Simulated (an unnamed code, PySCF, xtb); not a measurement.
Reaction R1 → P1 + P2, each structure at its B3LYP-D3(BJ)/def2-SVP stationary point, reached from a drawn start (curvature not checked).
R1, C9H21InN6 (SMILES CN=C[N-]C.CN=C[N-]C.CN=C[N-]C.[In+3]) (charge 0, multiplicity 1, Z-matrix in Å and degrees):
```
In
N 1 2.2860
C 2 1.3175 1 92.02
N 3 1.3175 2 117.09 1 -0.01
H 3 1.1084 4 121.46 2 -179.99
C 4 1.4355 3 123.66 5 1.94
H 6 1.1058 4 111.48 3 119.68
H 6 1.1059 7 106.64 4 -121.93
H 6 1.1068 7 107.39 8 -114.83
C 2 1.4355 3 123.66 5 1.92
H 10 1.1057 2 111.47 3 119.81
H 10 1.1059 11 106.64 2 -121.93
H 10 1.1068 11 107.39 12 -114.82
N 1 2.2861 2 101.16 3 101.90
C 14 1.3175 1 92.01 2 -154.24
N 15 1.3175 14 117.09 1 0.00
H 15 1.1084 16 121.46 14 -179.99
C 16 1.4355 15 123.65 17 2.03
H 18 1.1058 16 111.49 15 119.52
H 18 1.1059 19 106.64 16 -121.93
H 18 1.1068 19 107.39 20 -114.83
C 14 1.4355 15 123.65 17 2.02
H 22 1.1058 14 111.48 15 119.67
H 22 1.1059 23 106.64 14 -121.93
H 22 1.1068 23 107.39 24 -114.83
N 1 2.2862 2 101.18 3 -154.19
C 26 1.3175 1 92.01 2 101.85
N 27 1.3175 26 117.09 1 0.01
H 27 1.1084 28 121.46 26 -180.00
C 28 1.4355 27 123.66 29 2.05
H 30 1.1058 28 111.48 27 119.53
H 30 1.1059 31 106.64 28 -121.92
H 30 1.1068 31 107.39 32 -114.83
C 26 1.4355 27 123.66 29 2.03
H 34 1.1058 26 111.48 27 119.64
H 34 1.1059 35 106.64 26 -121.93
H 34 1.1068 35 107.39 36 -114.83
```
P1, C6H15InN4 (SMILES CN=C[N-]C.CN=C[N-]C.[InH+2]) (charge 0, multiplicity 1):
```
atom    x (Å)    y (Å)    z (Å)
----  -------  -------  -------
In     0.0252  -1.3159   0.0086
H      0.0586  -3.0398   0.0204
N      1.4440  -0.0448   1.1610
N      1.9272  -0.3750  -1.0108
C      2.2391   0.1942   0.1290
H      3.1257   0.8514   0.2335
C      1.5715   0.5989   2.4391
H      2.4513   1.2680   2.4755
H      0.6798   1.2091   2.6740
H      1.6812  -0.1365   3.2567
C      2.7325  -0.2419  -2.1935
H      3.5876   0.4454  -2.0445
H      3.1452  -1.2152  -2.5184
H      2.1379   0.1480  -3.0398
N     -1.9122  -0.4360   1.0159
N     -1.4413  -0.1160  -1.1601
C     -2.2452   0.1060  -0.1311
H     -3.1564   0.7271  -0.2443
C     -2.7224  -0.3181   2.1969
H     -2.1448   0.1095   3.0367
H     -3.6055   0.3303   2.0377
H     -3.0939  -1.3027   2.5371
C     -1.5920   0.5069  -2.4459
H     -1.6679  -0.2420  -3.2550
H     -2.4992   1.1376  -2.4925
H     -0.7262   1.1516  -2.6859
```
P2: C3H6N2 (SMILES CN=C=NC), charge 0, multiplicity 1.

```
level                     reaction energy (kJ/mol)
------------------------  ------------------------
GFN1-xTB                                      73.8
GFN2-xTB                                     147.0
HF/def2-SVP                                  156.8
HF/def2-TZVPP                                138.5
PBE-D3(BJ)/def2-TZVPP                        160.1
PBE-D4/def2-TZVPP                            165.0
r2SCAN/def2-TZVPP                            163.3
r2SCAN-D3(BJ)/def2-TZVPP                     172.0
r2SCAN-D4/def2-TZVPP                         172.7
B3LYP/def2-TZVPP                             129.0
B3LYP-D3(BJ)/def2-TZVPP                      157.3
B3LYP-D4/def2-TZVPP                          161.6
PBE0/def2-TZVPP                              159.1
PBE0-D3(BJ)/def2-TZVPP                       176.5
PBE0-D4/def2-TZVPP                           179.8
wB97X-V/def2-TZVPP                           180.7
wB97M-V/def2-TZVPP                           177.1
MP2/def2-SVP                                 197.9
MP2/def2-TZVPP                               198.2
SCS-MP2/def2-SVP                             187.0
```

P less R. No zero-point or thermal terms; no spin–orbit coupling. One arrangement of each flexible species, with no search for the lowest. No counterpoise correction.

Frozen-core correlation throughout. In cc and def2 sets filled d and f shells under p-block atoms count as core.

The values were computed with the unnamed code (Gaussian basis) for Hartree–Fock, density functionals and correlated methods; PySCF for the D3/D4 terms; xtb for the GFN methods. All values are computed, each at the level named. Elements past Kr take the def2 small-core potentials, without spin–orbit coupling.

The unnamed code is a program for electronic structure.
